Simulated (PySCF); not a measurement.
Input of a run (PBE0-D3(BJ)/def2-SVP geometry optimisation, gas phase (PySCF 2.14.0)), started from GFN2-xTB:
```
{"job": {"xc": "PBE0", "basis": "def2-SVP", "d3": "d3bj", "grid": 1, "maxiter": 40, "shake": 0.03, "kind": "geom"}, "charge": 0, "multiplicity": 1}
Cu     0.937910     0.926850     2.150320
C      1.363080     1.549060     3.663630
O      1.655870     1.925440     4.674390
O      0.492060     0.465230     0.700160
C     -0.139160    -0.164950    -0.450560
C     -1.676630    -0.042780    -0.376820
C      0.425310     0.581020    -1.663100
C      0.355640    -1.601510    -0.466050
H     -2.103990    -0.503130    -1.193760
H     -2.046650    -0.573260     0.547130
H     -2.003100     0.975710    -0.299530
H      0.110070     1.634320    -1.617810
H     -0.079340     0.157620    -2.595660
H      1.433640     0.553210    -1.665690
H     -0.058720    -2.163510     0.441790
H      1.393910    -1.638800    -0.453300
H     -0.088460    -2.081120    -1.334900
```

Output (energies in Eh, forces in Eh/bohr):
```
step   0  E = -1985.78178443  max force = 0.113327
step   1  E = -1985.81702234  max force = 0.031827
step   2  E = -1985.81933872  max force = 0.009412
step   3  E = -1985.81977267  max force = 0.002246
step   4  E = -1985.81996268  max force = 0.003637
step   5  E = -1985.82087887  max force = 0.008393
step   6  E = -1985.82129308  max force = 0.018631
step   7  E = -1985.82200786  max force = 0.011056
step   8  E = -1985.82237373  max force = 0.008410
step   9  E = -1985.82266648  max force = 0.001161
step  10  E = -1985.82269048  max force = 0.000623
step  11  E = -1985.82270489  max force = 0.000939
step  12  E = -1985.82270841  max force = 0.000583
step  13  E = -1985.82271024  max force = 0.000593
step  14  E = -1985.82271137  max force = 0.000640
step  15  E = -1985.82271284  max force = 0.000648
step  16  E = -1985.82271432  max force = 0.000393
optimisation converged
```

Question: Summarise the run.

Answer: The energy falls by 1.114 eV over 17 energy and gradient evaluations, the largest force component goes from 0.1133 to 3.9e-04 Eh/bohr, and the atoms move by 0.478 Å rms after alignment. The bond that changes most is Cu1–O4 (ends: copper bonded to C and O; oxygen bonded to C and Cu), which lengthens by 0.177 Å. Bonds longer at the end by more than 0.005 Å: 9 of 16; shorter: 5. Among the angles that change most is Cu1–O4–C5, from 166.1° to 132.0°. The energy never rose by more than 1e-6 Eh on the way. The first step brought 86 % of the lowering.

Question: What are the final bond lengths?

Answer: Cu1–C2 1.788 Å, Cu1–O4 1.763 Å, C2–O3 1.133 Å, O4–C5 1.391 Å, C5–C6 1.532 Å, C5–C7 1.531 Å, C5–C8 1.532 Å, C6–H9 1.102 Å, C6–H10 1.103 Å, C6–H11 1.101 Å, C7–H12 1.100 Å, C7–H13 1.101 Å, C7–H14 1.100 Å, C8–H15 1.103 Å, C8–H16 1.101 Å, C8–H17 1.102 Å. Numbering counts from 1 in the input's order; the species is Cu(CO)(OtBu) (`CC(C)(C)[O][Cu]<-[C-]#[O+]`).

The run used 174 basis functions and 134 SCF cycles in all.

Whether it is a minimum is left open (no frequencies).

The PBE0-D3(BJ)/def2-SVP geometry optimisation behind this (17 atoms in its input) needed 5.8 min of wall time on one thread of Arm Neoverse V1, with a peak memory of 0.74 GiB. The host was shared with other jobs, which can slow a run.
